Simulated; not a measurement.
Ionisation ladder of gold, from Au66+ to Au78+. Each ion is in the ground configuration listed by NIST, and IE = E(next ion) - E(this ion), with E = 0 for the bare nucleus. All-electron calculation, scalar-relativistic Kohn-Sham, r2SCAN, spin-polarised, spherical densities, finite nucleus; open shells are filled with parallel spins first (spin-orbit coupling, left out, can overturn this in heavy ions); meta-GGA in the generalised Kohn-Sham scheme; Fermi nuclear charge, rms radius 5.4371 fm. Program: a radial shooting solver on a logarithmic mesh with Libxc functionals.

\begin{tabular}{lrrrrrrrr}
species & configuration & E (hartree) & IE, Delta-SCF (eV) & -e(HOMO) (eV) & HOMO & IE, NIST (eV) & kind & error (eV) \\ \hline
Au66+ & [Ne] 3s2 3p1 & -13678.9558 & 7557.3 & 7498.0 & 3p up & 7910 & theory & -352.7 \\
Au67+ & [Ne] 3s2 & -13401.2289 & 8226.9 & 8180.5 & 3s & 8210 & theory & +16.9 \\
Au68+ & [Ne] 3s1 & -13098.8945 & 8371.7 & 8324.7 & 3s up & 8360 & theory & +11.7 \\
Au69+ & [Ne] & -12791.2394 & 18613.1 & 18447.0 & 2p & 18040 & theory & +573.1 \\
Au70+ & [He] 2s2 2p5 & -12107.2202 & 18958.6 & 18795.0 & 2p down & 18400 & theory & +558.6 \\
Au71+ & [He] 2s2 2p4 & -11410.5028 & 19294.2 & 19136.4 & 2p down & 18790 & theory & +504.2 \\
Au72+ & [He] 2s2 2p3 & -10701.4559 & 19793.3 & 19620.4 & 2p up & 19150 & theory & +643.3 \\
Au73+ & [He] 2s2 2p2 & -9974.0654 & 20149 & 19978.1 & 2p up & 21470 & theory & -1321.5 \\
Au74+ & [He] 2s2 2p1 & -9233.6200 & 20493 & 20329 & 2p up & 21920 & theory & -1426.5 \\
Au75+ & [He] 2s2 & -8480.4983 & 22549 & 22433 & 2s & 22500 & theory & +48.7 \\
Au76+ & [He] 2s1 & -7651.8484 & 22913 & 22794 & 2s up & 22868.1 & theory & +45.0 \\
Au77+ & [He] & -6809.8067 & 91878 & 91371 & 1s & 91515.8 & theory & +362.5 \\
Au78+ & 1s1 & -3433.3405 & 93426 & 92914 & 1s up & 93254.6 & theory & +171.3 \\
\end{tabular}

Reference values: NIST Atomic Spectra Database (exp. = measured, semi-emp. = semi-empirical, theory = theoretical value adopted there). The ionisation energy per charge of the ion left behind rises most, in proportion, at Au77+ ([He]), from 297.57 to 1177.9 eV. Open shells are spherical and high-spin; term and fine-structure splittings are not resolved. Spin-orbit splitting is averaged out at the scalar-relativistic level.

Timing: 13 timed runs behind this took 0.02 to 0.09 s of wall time each (median 0.06 s), on one thread (processor not recorded).
